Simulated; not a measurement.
The gradient vanishes at this geometry of C3H3Al.

```xyz
7

Al     1.8513    -0.0197    -1.1607
C     -0.5869    -0.6232    -0.1507
C     -0.5511     0.6621    -0.1159
C      0.7170    -0.0320     0.4389
H     -1.1625    -1.5194    -0.3114
H     -1.0757     1.5962    -0.2270
H      0.8079    -0.0640     1.5269
```
Charge 0, spin multiplicity 1.

### Question
Minimum or saddle, according to PBE0/def2-TZVP, restricted?

### Answer
First-order saddle, 142i cm⁻¹. Modes (cm⁻¹): 142i, 161, 587, 628, 658, 868 (the lowest ones). The lowest imaginary mode moves mainly H6, H5, C4, C3, C2. Stepping along it and relaxing lowers the energy by 8.26 kcal/mol: it rearranges (formed Al1–C3), SMILES [CH]1[C@@H]2[Al][C@H]12, and the point group is then Cs (minimum). Another start of this set ends 33.1 kcal/mol lower than the final point ([CH]1=[C]2[CH2][Al]12; Cs). The multiplicity was held at 1; other spin states were not compared, and one may lie lower.
